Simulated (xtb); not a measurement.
F6Sb, charge -1, triplet, geometry from GFN2-xTB of the parent state (a higher spin typed on purpose: for a closed-shell molecule this is an excited state).

Input for xtb:
```
$ xtb mol.xyz --gfn 1 --chrg -1 --uhf 2 --json

# file mol.xyz
7

F     -0.44409035    -1.33755003    -1.30118803
Sb     0.00000000    -0.00000000    -0.00000000
F      1.86128177    -0.22198035    -0.40706450
F      0.13326868    -1.35684607     1.34927937
F     -0.13326868     1.35684607    -1.34927937
F      0.44409035     1.33755003     1.30118803
F     -1.86128177     0.22198035     0.40706450
```

What is the computed total energy (GFN1-xTB (xtb))?

-33.6037 Eh

Estimate the partial charges in atom order that GFN1-xTB returns for this input.

F1 -0.32, Sb2 0.89, F3 -0.32, F4 -0.32, F5 -0.32, F6 -0.32, F7 -0.32
